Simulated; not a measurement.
```yaml
crystal:
  periodic: [false, false, false]
  atoms:
    - {symbol: Ta, position_ang: [-0.217418, 1.344144, 0.195278]}
    - {symbol: Si, position_ang: [0.887017, -0.403887, -0.978046]}
    - {symbol: Si, position_ang: [-0.669589, -0.940257, 0.782768]}
basis:
  gaussian: {orbitals: def2-TZVP, initial_orbitals: start.molden}
total_charge: 1
hamiltonian: {xc: pbe}
correlation: {method: rpa}
scf: {omitted_lower_state_checks: [starts]}
```

The file start.molden holds the orbitals of an earlier run on this structure, at another level or in another basis.

```sh
$ dft run in.yaml --threads 4 --pin off --events-out ev --progress --plain --max-ram 3916MiB
```

Output, abridged:

```
Functional definition: PBE
815 factors; integrals over basis functions are off by at most 1.1e-3 eV
mean field evaluation 1: about -17288.4066 eV, gradient 9.0e0 eV
mean field evaluation 2: about -17288.4782 eV, gradient 1.5e-1 eV
mean field evaluation 4: about -17288.2599 eV, gradient 6.8e0 eV
mean field evaluation 8: about -17288.4636 eV, gradient 3.1e-2 eV
mean field evaluation 16: about -17288.4636 eV, gradient 2.4e-6 eV
mean field -17288.46364994 eV, -635.3393205936 hartree, gradient 2.4e-6 eV, S^2 0.000000; 0 other end points of the search recorded, 0 dependent functions left out; unrestricted orbitals would lower it
mean field evaluation 32: about -17248.5936 eV, gradient 2.3e0 eV
10 core orbitals not correlated: weight in the atoms' cores, before any rotation towards them, 1.000 or more for the frozen orbitals, at most 0.000 for the correlated occupied ones
reference -17246.41606644 eV, -633.7941004011 hartree; 10, 10 occupied and 94, 94 virtual orbitals, 815 factors
Error: the energy between an occupied orbital and the lowest state that it is excited into in its spin channel is -0.2131 eV and must be positive: a state without a gap has no random-phase energy
```

Task: Can the result of this run be used?

Result: No. The run stopped with an error. The reference has no gap: an occupied orbital lies above an empty one, and the correlation energy can't be formed.

Run time: the calculation behind this (3 atoms in its input) lasted 4.6 s of wall time on 4 threads of Arm Neoverse V1. The host was shared, and the program was a development build.
